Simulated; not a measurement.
Neutral rutherfordium inside a hard spherical wall (all orbitals vanish at R), configuration held at [Rn] 5f14 6d2 7s2 and not refilled when levels cross. All-electron calculation, scalar-relativistic Kohn-Sham, LDA (Slater exchange, Perdew-Wang correlation), spin-polarised, spherical densities, point nucleus; open shells are filled with parallel spins first (spin-orbit coupling, left out, can overturn this in heavy ions). Program: a radial shooting solver on a logarithmic mesh with Libxc functionals. Eigenvalues in eV for spin up, with the zero of energy where the potential of the charges vanishes at infinity; a dash marks a level that is unbound or too diffuse for the functional's potential to be trusted. A positive occupied level is held by the wall or, in an anion where self-interaction has pushed it up, behind a barrier. The pressure on the wall is -dE/dV.

R (bohr)  E (hartree)  kinetic (hartree)    e(6p)    e(5f)   e(7s)   e(6d)  e(7p, empty)  e(7d, empty)  pressure (GPa)
free      -38506.2922          48566.080  -33.741  -17.467  -6.357  -2.626        -1.387             -               0
20        -38506.2922          48566.080  -33.741  -17.467  -6.357  -2.626        -1.387         0.784        < 0.0001
12        -38506.2921          48566.081  -33.726  -17.452  -6.346  -2.613        -1.335         1.975         0.00181
10        -38506.2913          48566.088  -33.661  -17.385  -6.301  -2.557        -1.185         3.021          0.0213
8         -38506.2848          48566.139  -33.334  -17.046  -6.057  -2.269        -0.574         5.438           0.295
7         -38506.2699          48566.241  -32.847  -16.541  -5.658  -1.829         0.287         7.932            1.17
5         -38506.0795          48567.226  -29.887  -13.396  -2.343   1.204         6.523        21.179            23.2
4         -38505.5687          48569.489  -26.025   -9.120   4.296   6.068        17.912        40.419             138
2.5       -38498.5616          48599.134   -1.895   16.767  65.619  41.286        105.41        157.30            5700
2         -38483.4641          48658.001   35.090   49.446  162.30  93.605        226.49        301.29           31700

Run times: 10 timed runs behind this took 0.41 to 0.5 s of wall time each (median 0.46 s), on one thread (processor not recorded).
